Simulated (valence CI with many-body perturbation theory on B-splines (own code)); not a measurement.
**Cm⁷³⁺: magnetic and hyperfine properties of the levels**

Calculated by configuration interaction combined with many-body perturbation theory (CI+MBPT): five valence electrons over a frozen Dirac-Fock core [Ar], a basis of 7 s, 7 p, 8 d, 6 f, 4 g, 1 h functions for each j, with the one-electron correlation potential Σ1, the two-electron term Σ2, the three-electron term Σ3, Breit, model QED; selected CI, second order for the rest, scaled by the run's own slope (own B-spline code, finite nucleus).

No measured spectrum was set against this ion. As an estimate, large intervals hold to a few tenths of a per cent, small ones and those within an open d or f shell to about a per cent. Excitations out of the core, of the other parity, are not computed and may begin above about 357 eV (a cautious bound); beyond it only levels of the ground parity were kept, without lifetimes. Only levels of the ground parity were solved; by the run's estimate the other parity begins above the list, which can be wrong where configurations are misplaced.

A/g_I is the dipole constant over the nuclear g factor μ/I (μ in nuclear magnetons, uniformly magnetised nucleus), B/Q the quadrupole constant per barn. Both hold the static response of the core; the bare values leave it out. Large factors of s and p1/2 electrons are usually good to 5 to 10 %; those of open d and f shells near neutrality can be off by tens of per cent, and small factors of p3/2, d and f electrons come from cancelling terms and can be off by a factor of two or in sign, in half-filled shells by more. B is blank for J = 1/2, where it vanishes, and for nearly pure S terms. Energies count from the lowest level.

Levels are named by their leading jj configuration (3d3/2^4 stands for four electrons in 3d with j = 3/2), which in mixed levels can hold well under half, so a name can repeat and another be missing. Letters in brackets count levels of one name in rising energy.

| Level | E (× 10³ cm⁻¹) | g | A/g_I (MHz) | A/g_I bare | B/Q (MHz/b) | B/Q bare |
| --- | --- | --- | --- | --- | --- | --- |
| (3d3/2^4 3d5/2) J=5/2 | 0.00 | 1.209 | 95900 | 98200 | 198000 | 198000 |
| (3d3/2^3 3d5/2^2) J=5/2 [a] | 1821.1 | 1.299 | 54000 | 56800 | 61900 | 61600 |
| (3d3/2^3 3d5/2^2) J=11/2 | 1936.1 | 1.077 | 145000 | 146000 | -26600 | -27600 |
| (3d3/2^3 3d5/2^2) J=7/2 [a] | 1936.7 | 1.153 | 109000 | 111000 | 206000 | 206000 |
| (3d3/2^3 3d5/2^2) J=3/2 [a] | 1969.8 | 1.092 | 147000 | 149000 | 171000 | 171000 |
| (3d3/2^3 3d5/2^2) J=9/2 | 2014.1 | 1.114 | 128000 | 129000 | 216000 | 216000 |
| (3d3/2^3 3d5/2^2) J=5/2 [b] | 2068.2 | 1.110 | 131000 | 133000 | -23900 | -23800 |
| (3d3/2^3 3d5/2^2) J=7/2 [b] | 2112.1 | 1.048 | 158000 | 160000 | -235000 | -235000 |
| (3d3/2^3 3d5/2^2) J=1/2 | 2138.1 | 1.681 | -81800 | -76100 |  |  |
| (3d3/2^3 3d5/2^2) J=3/2 [b] | 2344.8 | 0.804 | 254000 | 254000 | -242000 | -242000 |
| (3d3/2^2 3d5/2^3) J=5/2 [a] | 3746.8 | 1.330 | 32300 | 35300 | 5730 | 5760 |
| (3d3/2^2 3d5/2^3) J=11/2 | 3833.2 | 1.082 | 140000 | 141000 | 1490 | 1520 |
| (3d3/2^2 3d5/2^3) J=7/2 [a] | 3844.6 | 1.198 | 90800 | 92900 | -3570 | -3590 |
| (3d3/2^2 3d5/2^3) J=9/2 [a] | 3861.3 | 1.130 | 120000 | 121000 | -9500 | -9540 |
| (3d3/2^2 3d5/2^3) J=13/2 | 3877.2 | 1.055 | 152000 | 153000 | -20.2 | -6.23 |
| (3d3/2^2 3d5/2^3) J=1/2 [a] | 3941.3 | 0.387 | 437000 | 434000 |  |  |
| (3d3/2^2 3d5/2^3) J=3/2 [a] | 3951.3 | 1.143 | 116000 | 117000 | 1100 | 1050 |
| (3d3/2^2 3d5/2^3) J=5/2 [b] | 3953.7 | 1.013 | 169000 | 170000 | -7960 | -7930 |
| (3d3/2^2 3d5/2^3) J=9/2 [b] | 4006.6 | 1.084 | 140000 | 141000 | 2310 | 2320 |
| (3d3/2^2 3d5/2^3) J=7/2 [b] | 4032.0 | 0.969 | 189000 | 189000 | -2270 | -2280 |
| (3d3/2^2 3d5/2^3) J=3/2 [b] | 4060.9 | 0.854 | 236000 | 236000 | 9530 | 9640 |
| (3d3/2^2 3d5/2^3) J=5/2 [c] | 4072.2 | 1.040 | 158000 | 159000 | 6760 | 6710 |
| (3d3/2^2 3d5/2^3) J=7/2 [c] | 4137.1 | 1.014 | 170000 | 171000 | 2060 | 2050 |
| (3d3/2^2 3d5/2^3) J=1/2 [b] | 4146.0 | 1.722 | -127000 | -121000 |  |  |
| (3d3/2^2 3d5/2^3) J=9/2 [c] | 4237.8 | 1.096 | 134000 | 136000 | 27400 | 27500 |
| (3d3/2^2 3d5/2^3) J=3/2 [c] | 4420.9 | 1.165 | 106000 | 108000 | -23400 | -23500 |
| (3d3/2^2 3d5/2^3) J=5/2 [d] | 4476.1 | 1.163 | 106000 | 108000 | 20700 | 20800 |

The run behind this took 41 s (wall time) on one thread of Intel Xeon at 2.3 GHz. The host was shared with other jobs.
